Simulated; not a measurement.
The rutherfordium ion Rf4+, configuration [Rn] 5f14 (the NIST ground configuration).

Calculated with a radial shooting solver on a logarithmic mesh with Libxc functionals: Dirac Kohn-Sham, PBEsol, spin-unpolarised, spherical densities, finite nucleus; Fermi nuclear charge, rms radius 5.95 fm (estimated from 0.836 A^(1/3) + 0.57 fm).

Energy parts (Ry):
| part | energy |
|---|---|
| total | -77402.6476 |
| kinetic | 102663.2268 |
| electron-nucleus | -206886.8656 |
| Hartree | 28012.3379 |
| exchange-correlation | -1191.3467 |

Orbitals (lengths in bohr, moments of r in powers of bohr; r(max) is where P^2 peaks):
orbital  occ.  eigenvalue (Ry)      <r>      <r^2>    r(max)
1s1/2       2        -11547.52  0.01125  0.0001815  0.006359
2s1/2       2        -2267.791  0.04626   0.002614   0.03979
2p1/2       2        -2201.162  0.03663   0.001736   0.02713
2p3/2       4        -1672.860  0.04864   0.002888   0.03777
3s1/2       2        -596.0890   0.1214    0.01706    0.1134
3p1/2       2        -564.4374   0.1130    0.01507    0.1039
3p3/2       4        -438.8943   0.1344    0.02106    0.1247
3d3/2       4        -389.1625   0.1151    0.01555   0.09487
3d5/2       6        -365.8326   0.1211    0.01710    0.1002
4s1/2       2        -164.4200   0.2613    0.07731    0.2511
4p1/2       2        -149.3967   0.2576    0.07574    0.2457
4p3/2       4        -114.7162   0.2978     0.1008    0.2846
4d3/2       4        -91.10324   0.2904    0.09715    0.2708
4d5/2       6        -85.10157   0.3016     0.1046    0.2813
4f5/2       6        -53.98293   0.2826    0.09260    0.2329
4f7/2       8        -52.27741   0.2880    0.09595    0.2373
5s1/2       2        -41.08452   0.5259     0.3096    0.5064
5p1/2       2        -34.69143   0.5389     0.3266    0.5144
5p3/2       4        -25.37818   0.6224     0.4351    0.5905
5d3/2       4        -16.04051   0.6732     0.5147    0.6197
5d5/2       6        -14.68101   0.7009     0.5579    0.6429
5f5/2       6         -4.22459   0.9195      1.009    0.7354
5f7/2       8         -4.00291   0.9464      1.071    0.7511
6s1/2       2         -8.47653    1.140      1.450     1.049
6p1/2       2         -6.46947    1.247      1.743     1.124
6p3/2       4         -4.91027    1.490      2.485     1.334
6d3/2       0         -2.71187    1.973      4.403     1.690
6d5/2       0         -2.58716    2.062      4.803     1.771
7s1/2       0         -2.62988    2.585      7.400     2.399
7p1/2       0         -2.12455    2.922      9.473     2.718
7p3/2       0         -1.83224    3.332      12.31     3.144

The highest occupied level is 5f7/2 at -54.462 eV. The electron density at the nucleus is 1.716e+07 e/bohr^3.

The run behind this took 0.29 s of wall time on one thread (processor not recorded).
